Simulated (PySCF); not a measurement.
Bonds: W1-S2 2.616 Å, W1-C5 1.994 Å, W1-C7 2.065 Å, W1-C9 2.060 Å, W1-C11 2.062 Å, W1-C13 2.062 Å, C5-O6 1.150 Å, C7-O8 1.145 Å, C9-O10 1.146 Å, C11-O12 1.145 Å, C13-O14 1.146 Å. S2 carries H3, H4.

Geometry: PBE0-D3(BJ)/def2-SVP; GIAO shifts from PySCF 2.14.0 with density-fitted response routines, gas phase, scalar relativity only through the core potential, averaged over equivalent atoms.

At PBE0/pcSseg-1 (def2-TZVP on W) (244 basis functions, 3.1 min wall time on 1 thread of an AMD EPYC, shared host):
| atoms | δ (ppm) |
| --- | --- |
| S2 | -193.0 |
| H3/H4 | 2.47 |
| C5 | 219.2 |
| C7/C9/C11/C13 | 213.0 |
| O6 | 415.0 |
| O8/O10/O12/O14 | 411.1 |

Chemical shifts δ = σref − σ; CS2 for ³³S (σref 495.66); TMS for ¹H (σref 31.27) and ¹³C (σref 184.41); H2O for ¹⁷O (σref 334.56), all at this level.

Task: What do these become at KT2/pcSseg-1 (def2-TZVP on W)?

Result: 
```csv
atoms,δ at KT2/pcSseg-1 (def2-TZVP on W),change
S2,-165.7,+27.3
H3/H4,2.54,+0.07
C5,196.6,-22.6
C7/C9/C11/C13,190.3,-22.7
O6,395.2,-19.8
O8/O10/O12/O14,388.8,-22.3
```

Scale: ³³S (σ = 518.69 ppm) against CS2; ¹H (σ = 31.18 ppm) and ¹³C (σ = 183.22 ppm) vs TMS; H2O for ¹⁷O (σ = 330.66 ppm) (reference shieldings calculated alike).

The largest change is at S2 (sulfur bonded to W, 2 H). Cost: 244 basis functions, 2.8 min wall time on 1 thread of an AMD EPYC, shared host.

W is described by an effective core potential, so it has no shielding of its own here; spin–orbit effects on the atoms bonded to it, which can be large, are absent, and the values of these neighbours are rough. Unscaled 17O shifts of doubly bonded oxygen tend to come out too high, by tens of ppm or more. Experimental scales use liquid or dissolved standards, which lie at an offset from isolated H2O (liquid H2O: subtract about 36 ppm).
